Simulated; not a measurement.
Neutral darmstadtium, 110 electrons, occupied as [Rn] 5f14 6d9 7s1 (a chosen configuration; the ground configuration is not known). All-electron calculation, Dirac Kohn-Sham, PBEsol, spin-unpolarised, spherical densities, point nucleus; open shells are shared between the two j in proportion to 2j + 1. Program: a radial shooting solver on a logarithmic mesh with Libxc functionals.

Normalised radial functions P(r) = r R(r) (large component), r in bohr:

| r | 5f7/2 | 7s1/2 |
|---|---|---|
| 0.002559 | 0.0000 | 0.0622 |
| 0.002979 | 0.0000 | 0.0628 |
| 0.003496 | 0.0000 | 0.0623 |
| 0.00407 | 0.0000 | 0.0604 |
| 0.004776 | 0.0000 | 0.0566 |
| 0.00556 | 0.0000 | 0.0509 |
| 0.006524 | 0.0001 | 0.0423 |
| 0.007595 | 0.0002 | 0.0316 |
| 0.008913 | 0.0003 | 0.0174 |
| 0.01038 | 0.0005 | 0.0013 |
| 0.01218 | 0.0009 | -0.0178 |
| 0.01429 | 0.0016 | -0.0382 |
| 0.01664 | 0.0027 | -0.0572 |
| 0.01952 | 0.0046 | -0.0745 |
| 0.02273 | 0.0077 | -0.0857 |
| 0.02667 | 0.0132 | -0.0887 |
| 0.03105 | 0.0214 | -0.0803 |
| 0.03644 | 0.0352 | -0.0576 |
| 0.04242 | 0.0553 | -0.0231 |
| 0.04978 | 0.0868 | 0.0232 |
| 0.05795 | 0.1300 | 0.0693 |
| 0.068 | 0.1928 | 0.1083 |
| 0.07917 | 0.2710 | 0.1236 |
| 0.0929 | 0.3720 | 0.1053 |
| 0.1082 | 0.4802 | 0.0525 |
| 0.1269 | 0.5936 | -0.0302 |
| 0.1478 | 0.6803 | -0.1109 |
| 0.1734 | 0.7204 | -0.1635 |
| 0.2019 | 0.6806 | -0.1541 |
| 0.2369 | 0.5323 | -0.0721 |
| 0.2758 | 0.2838 | 0.0521 |
| 0.3236 | -0.0716 | 0.1776 |
| 0.3798 | -0.4738 | 0.2322 |
| 0.4421 | -0.8344 | 0.1798 |
| 0.5188 | -1.1206 | 0.0242 |
| 0.604 | -1.2583 | -0.1619 |
| 0.7088 | -1.2507 | -0.3124 |
| 0.8251 | -1.1231 | -0.3464 |
| 0.9683 | -0.9108 | -0.2431 |
| 1.127 | -0.6846 | -0.0384 |
| 1.323 | -0.4635 | 0.2269 |
| 1.54 | -0.2936 | 0.4609 |
| 1.807 | -0.1653 | 0.6352 |
| 2.104 | -0.0871 | 0.7094 |
| 2.469 | -0.0398 | 0.6944 |
| 2.874 | -0.0168 | 0.6120 |
| 3.373 | -0.0059 | 0.4839 |
| 3.927 | -0.0019 | 0.3519 |
| 4.608 | -0.0005 | 0.2273 |
| 5.364 | -0.0001 | 0.1357 |
| 6.295 | 0.0000 | 0.0700 |
| 7.329 | 0.0000 | 0.0328 |
| 8.6 | 0.0000 | 0.0126 |

5f7/2: eigenvalue -52.398 eV, 1 radial node at r = 0.314 bohr, <r> = 0.764 bohr, 90 % of the charge inside 1.16 bohr. 7s1/2: eigenvalue -8.207 eV, 6 radial nodes at r = 0.0105, 0.0461, 0.120, 0.260, 0.529, 1.15 bohr, <r> = 2.63 bohr, 90 % of the charge inside 3.88 bohr.

The run behind this took 0.31 s (wall time) on one thread (processor not recorded).
